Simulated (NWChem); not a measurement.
System: AlNH₅O₂Cl; SMILES of its parts N.[OH][Al]([OH])[Cl]

NWChem input:

```
start job
memory heap 200 mb stack 900 mb global 1100 mb
geometry units angstroms noautoz
  Al    -0.023220     0.289584     0.221974
  Cl    -0.276191    -1.850495     0.008082
  O     -1.422498     1.106544     0.828636
  H     -2.102305     0.583002     1.269991
  O      1.560556     0.869985     0.605710
  H      1.896380     0.799684     1.506853
  N      0.055237     0.910907    -1.699182
  H     -0.664655     1.611528    -1.879800
  H     -0.065904     0.141478    -2.358185
  H      0.972041     1.334201    -1.852324
end
basis spherical
  Al library def2-tzvpp
  Cl library def2-tzvpp
  O library def2-tzvpp
  H library def2-tzvpp
  N library def2-tzvpp
end
dft
  xc b3lyp
  iterations 150
  semidirect filesize 400000000
  mulliken
end
task dft energy
```

Excerpt of the output:

```
             Northwest Computational Chemistry Package (NWChem) 7.3.0
             --------------------------------------------------------

 C1  symmetry detected

                             Geometry "geometry" -> ""
                             -------------------------

 Output coordinates in angstroms (scale by  1.889725989 to convert to a.u.)

  No.       Tag          Charge          X              Y              Z
 ---- ---------------- ---------- -------------- -------------- --------------
    1 Al                  13.0000    -0.13581149     0.30437220     0.19906229
    2 Cl                  17.0000     0.08623048    -1.84320830     0.03090289
    3 O                    8.0000    -1.75394353     0.86591448    -0.04539698
    4 H                    1.0000    -2.47471416     0.22814994     0.02369794
    5 O                    8.0000     0.91826195     1.13078632     1.29379237
    6 H                    1.0000     0.75169900     1.09849388     2.24299872
    7 N                    7.0000     0.81900104     0.96949708    -1.45290020
    8 H                    1.0000     0.19593664     1.54492434    -2.02071299
    9 H                    1.0000     1.17123116     0.20434987    -2.02862997
   10 H                    1.0000     1.60792397     1.54169847    -1.14737436

 Effective nuclear repulsion energy (a.u.)     296.8348118693

                                 NWChem DFT Module
                                 -----------------

 Summary of "ao basis" -> "ao basis" (spherical)
 ------------------------------------------------------------------------------
       Tag                 Description            Shells   Functions and Types
 ---------------- ------------------------------  ------  ---------------------
 Al                        def2-tzvpp               14       42   5s5p3d1f
 Cl                        def2-tzvpp               14       42   5s5p3d1f
 O                         def2-tzvpp               11       31   5s3p2d1f
 H                         def2-tzvpp                6       14   3s2p1d
 N                         def2-tzvpp               11       31   5s3p2d1f

            General Information
            -------------------
          SCF calculation type: DFT
          Wavefunction type:  closed shell.
          No. of atoms     :    10
          No. of electrons :    58
           Alpha electrons :    29
            Beta electrons :    29
          Charge           :     0
          Spin multiplicity:     1
          Use of symmetry is: off; symmetry adaption is: off
          Maximum number of iterations: 150
          AO basis - number of functions:   247
                     number of shells:    91
          Convergence on energy requested:  1.00D-06
          Convergence on density requested:  1.00D-05
          Convergence on gradient requested:  5.00D-04

              XC Information
              --------------
                         B3LYP Method XC Potential
                     Hartree-Fock (Exact) Exchange  0.200
                        Slater Exchange Functional  0.800 local
                    Becke 1988 Exchange Functional  0.720 non-local
              Lee-Yang-Parr Correlation Functional  0.810
                  VWN I RPA Correlation Functional  0.190 local

             Grid Information
             ----------------
          Grid used for XC integration:  medium
          Radial quadrature: Mura-Knowles
          Angular quadrature: Lebedev.
          Tag              B.-S. Rad. Rad. Pts. Rad. Cut. Ang. Pts.
          ---              ---------- --------- --------- ---------
          Al                  1.25       88          10.0       590
          Cl                  1.00       88          11.0       590
          O                   0.60       49          11.0       434
          H                   0.35       45          12.0       434
          N                   0.65       49          11.0       434
          Grid pruning is: on
          Number of quadrature shells:   548
          Spatial weights used:  Erf1

      Superposition of Atomic Density Guess
      -------------------------------------

 Sum of atomic energies:        -907.73172480

      Non-variational initial energy
      ------------------------------

 Total energy =    -909.126831
 1-e energy   =   -1844.510734
 2-e energy   =     638.549091
 HOMO         =      -0.447816
 LUMO         =      -0.015477

------------------------------------------------------------
EAF file 0: "./job.aoints.0" size=1117782016 bytes
------------------------------------------------------------
               write      read    awrite     aread      wait
               -----      ----    ------     -----      ----
     calls:     2132         0         0         0         0
   data(b): 1.12e+09  0.00e+00  0.00e+00  0.00e+00
   time(s): 0.00e+00  0.00e+00  0.00e+00  0.00e+00  0.00e+00
rate(mb/s): 0.00e+00  0.00e+00
------------------------------------------------------------

     ---------------------------------------------
      Total Density - Mulliken Population Analysis
     ---------------------------------------------

    Atom       Charge   Shell Charges
 -----------   ------   -------------------------------------------------------
    1 Al  13    11.92   2.00  0.65  1.33  0.59  0.13  2.91  2.28  0.83  0.60  0.13  0.01  0.22  0.13  0.10
    2 Cl  17    17.49   2.01  0.45  1.52  1.11  0.84  4.19  1.69  1.12  2.99  1.56  0.00  0.00  0.01  0.00
    3 O    8     8.86   0.79  1.18  0.60  0.94  0.24  2.06  2.19  0.85  0.00  0.01  0.00
    4 H    1     0.64   0.20  0.31  0.06  0.02  0.05  0.01
    5 O    8     8.86   0.79  1.18  0.60  0.94  0.24  2.06  2.19  0.85  0.00  0.01  0.00
    6 H    1     0.65   0.20  0.31  0.06  0.02  0.05  0.01
    7 N    7     7.47   0.82  1.16  0.56  0.75  0.16  1.55  1.77  0.69  0.00  0.00 -0.00
    8 H    1     0.71   0.22  0.35  0.08  0.01  0.03  0.00
    9 H    1     0.71   0.22  0.35  0.08  0.01  0.03  0.01
   10 H    1     0.71   0.22  0.35  0.08  0.01  0.03  0.00

   convergence    iter        energy       DeltaE   RMS-Dens  Diis-err
 ---------------- ----- ----------------- --------- --------- ---------
 d= 0,ls=0.0,diis     1   -911.0936110462 -1.21D+03  4.96D-03  2.03D+00
 d= 0,ls=0.0,diis     2   -910.9559398084  1.38D-01  3.30D-03  3.14D+00
 d= 0,ls=0.0,diis     3   -911.2247323444 -2.69D-01  6.69D-04  2.10D-01
 d= 0,ls=0.0,diis     4   -911.2414598348 -1.67D-02  2.29D-04  7.90D-03
 d= 0,ls=0.0,diis     5   -911.2422238085 -7.64D-04  5.37D-05  4.97D-04
  Resetting Diis
 d= 0,ls=0.0,diis     6   -911.2422727189 -4.89D-05  1.38D-05  3.99D-05
 d= 0,ls=0.0,diis     7   -911.2422758982 -3.18D-06  1.08D-05  8.13D-06
 d= 0,ls=0.0,diis     8   -911.2422743863  1.51D-06  6.90D-06  2.59D-05
 d= 0,ls=0.0,diis     9   -911.2422765890 -2.20D-06  5.13D-07  5.00D-08
 d= 0,ls=0.0,diis    10   -911.2422765933 -4.30D-09  9.69D-08  2.10D-09

         Total DFT energy =     -911.242276593285
      One electron energy =    -1851.273431569582
           Coulomb energy =      716.327802427517
    Exchange-Corr. energy =      -73.131459320507
 Nuclear repulsion energy =      296.834811869287

 Numeric. integr. density =       57.999999244313

                       DFT Final Molecular Orbital Analysis
                       ------------------------------------

 Vector   27  Occ=2.000000D+00  E=-2.994194D-01
              MO Center= -5.0D-01, -1.4D-01,  1.9D-01, r^2= 4.2D+00
   Bfn.  Coefficient  Atom+Function         Bfn.  Coefficient  Atom+Function
  ----- ------------  ---------------      ----- ------------  ---------------
    59      0.323659   2 Cl pz               92      0.283722   3 O  pz
    95      0.231998   3 O  pz               62      0.215036   2 Cl pz
    98      0.173268   3 O  pz               56      0.157195   2 Cl pz
   135      0.144171   5 O  px              136      0.139631   5 O  py
    50     -0.127958   2 Cl pz              138      0.113796   5 O  px

 Vector   28  Occ=2.000000D+00  E=-2.955915D-01
              MO Center= -3.8D-01, -8.9D-01,  4.1D-02, r^2= 3.5D+00
   Bfn.  Coefficient  Atom+Function         Bfn.  Coefficient  Atom+Function
  ----- ------------  ---------------      ----- ------------  ---------------
    57      0.358891   2 Cl px               60      0.249930   2 Cl px
    59     -0.226506   2 Cl pz               92      0.213117   3 O  pz
    54      0.175912   2 Cl px               95      0.172734   3 O  pz
    62     -0.165735   2 Cl pz               48     -0.142519   2 Cl px
    98      0.131908   3 O  pz               56     -0.113228   2 Cl pz

 Vector   29  Occ=2.000000D+00  E=-2.831920D-01
              MO Center= -1.0D-01, -3.3D-01,  3.9D-01, r^2= 4.3D+00
   Bfn.  Coefficient  Atom+Function         Bfn.  Coefficient  Atom+Function
  ----- ------------  ---------------      ----- ------------  ---------------
    57      0.296423   2 Cl px              136      0.216041   5 O  py
    60      0.213647   2 Cl px               59      0.210465   2 Cl pz
    92     -0.187687   3 O  pz              139      0.174629   5 O  py
    62      0.157528   2 Cl pz               95     -0.150933   3 O  pz
    54      0.147366   2 Cl px              135     -0.141333   5 O  px

 Vector   30  Occ=0.000000D+00  E=-1.888769D-02
              MO Center=  7.3D-01,  9.7D-01, -1.4D+00, r^2= 6.3D+00
   Bfn.  Coefficient  Atom+Function         Bfn.  Coefficient  Atom+Function
  ----- ------------  ---------------      ----- ------------  ---------------
   179      1.899119   7 N  s               208     -0.841372   8 H  s
   222     -0.831727   9 H  s               236     -0.763856  10 H  s
     5     -0.511800   1 Al s               134      0.294040   5 O  s
    89      0.291334   3 O  s               178      0.271458   7 N  s
   163     -0.191913   6 H  s               177      0.190579   7 N  s

 Vector   31  Occ=0.000000D+00  E= 2.564889D-02
              MO Center= -4.2D-01,  3.1D-01,  9.0D-01, r^2= 7.3D+00
   Bfn.  Coefficient  Atom+Function         Bfn.  Coefficient  Atom+Function
  ----- ------------  ---------------      ----- ------------  ---------------
   179      0.940394   7 N  s               134     -0.662533   5 O  s
     5      0.634484   1 Al s                89     -0.583680   3 O  s
   163      0.570773   6 H  s                20      0.550298   1 Al pz
   222     -0.382139   9 H  s               118      0.376582   4 H  s
    18     -0.353846   1 Al px              208     -0.339701   8 H  s

 Vector   32  Occ=0.000000D+00  E= 5.347400D-02
              MO Center= -6.0D-01,  6.2D-01,  3.0D-01, r^2= 9.1D+00
   Bfn.  Coefficient  Atom+Function         Bfn.  Coefficient  Atom+Function
  ----- ------------  ---------------      ----- ------------  ---------------
    89      0.940793   3 O  s               134     -0.836634   5 O  s
   118     -0.782271   4 H  s               236      0.766885  10 H  s
   163      0.586497   6 H  s               208     -0.533444   8 H  s
    18      0.520280   1 Al px              186     -0.453156   7 N  px
    20      0.430643   1 Al pz              188     -0.245118   7 N  pz

------------------------------------------------------------
EAF file 0: "./job.aoints.0" size=1922039808 bytes
------------------------------------------------------------
               write      read    awrite     aread      wait
               -----      ----    ------     -----      ----
     calls:     3666         9         0     32985     32985
   data(b): 1.92e+09  4.72e+06  0.00e+00  1.73e+10
   time(s): 0.00e+00  0.00e+00  0.00e+00  0.00e+00  0.00e+00
rate(mb/s): 0.00e+00  0.00e+00
------------------------------------------------------------

     ---------------------------------------------
      Total Density - Mulliken Population Analysis
     ---------------------------------------------

    Atom       Charge   Shell Charges
 -----------   ------   -------------------------------------------------------
    1 Al  13    12.43   2.00  0.63  1.34  0.61  0.07  2.95  2.19  0.89  0.80  0.24  0.01  0.32  0.23  0.13
    2 Cl  17    17.37   2.01  0.43  1.52  1.14  0.79  4.19  1.66  1.15  2.78  1.66  0.00  0.00  0.01  0.00
    3 O    8     8.46   0.79  1.18  0.59  0.88  0.28  1.92  1.86  0.96  0.00  0.01  0.00
    4 H    1     0.81   0.26  0.39  0.05  0.02  0.07  0.01
    5 O    8     8.47   0.79  1.18  0.59  0.87  0.28  1.92  1.86  0.96  0.00  0.01  0.00
    6 H    1     0.82   0.26  0.40  0.05  0.02  0.08  0.01
    7 N    7     7.17   0.82  1.15  0.56  0.74  0.13  1.60  1.55  0.61  0.00  0.00  0.00
    8 H    1     0.82   0.27  0.43  0.06  0.02  0.05  0.00
    9 H    1     0.82   0.27  0.43  0.06  0.02  0.05  0.01
   10 H    1     0.81   0.27  0.42  0.06  0.02  0.05  0.00

     -------------------------------------------
      Total Density - Lowdin Population Analysis
     -------------------------------------------

    Atom       Charge   Shell Charges
 -----------   ------   -------------------------------------------------------
    1 Al  13    13.68   2.00  0.83  1.07  0.35  0.18  2.76  2.26  0.99  0.80  0.44  0.01  0.47  0.90  0.60
    2 Cl  17    16.81   1.98  0.84  1.14  0.89  0.74  3.93  1.90  1.27  2.46  1.65  0.00  0.00  0.02  0.00
    3 O    8     7.87   0.87  1.08  0.49  0.53  0.29  1.74  1.82  1.01  0.00  0.02  0.00
    4 H    1     1.14   0.25  0.32  0.11  0.05  0.31  0.10
    5 O    8     7.87   0.87  1.08  0.49  0.53  0.29  1.74  1.82  1.01  0.00  0.02  0.00
    6 H    1     1.14   0.25  0.32  0.11  0.05  0.31  0.10
    7 N    7     6.55   0.89  1.06  0.36  0.36  0.19  1.34  1.49  0.76  0.00  0.09  0.01
    8 H    1     0.98   0.25  0.34  0.12  0.03  0.19  0.06
    9 H    1     0.99   0.25  0.34  0.12  0.03  0.19  0.06
   10 H    1     0.98   0.25  0.33  0.12  0.03  0.19  0.06

     Multipole analysis of the density
     ---------------------------------

     L   x y z        total         alpha         beta         nuclear
     -   - - -        -----         -----         ----         -------
     0   0 0 0     -0.000000    -29.000000    -29.000000     58.000000

     1   1 0 0      0.528746      0.264373      0.264373      0.000000
     1   0 1 0      0.828265      0.414132      0.414132      0.000000
     1   0 0 1     -1.208288     -0.604144     -0.604144      0.000000

     2   2 0 0    -31.123594    -99.664942    -99.664942    168.206291
     2   1 1 0      3.371368     -1.452592     -1.452592      6.276552
     2   1 0 1     -3.914411      0.692044      0.692044     -5.298499
     2   0 2 0    -36.109591   -174.881513   -174.881513    313.653436
     2   0 1 1     -3.126191      1.092317      1.092317     -5.310826
     2   0 0 2    -24.083238    -89.287620    -89.287620    154.492003
```

Level: B3LYP/def2-TZVPP. Coordinates come from a B3LYP/6-31G* (spherical d) optimisation. B3LYP is NWChem's, with the RPA form of VWN correlation.
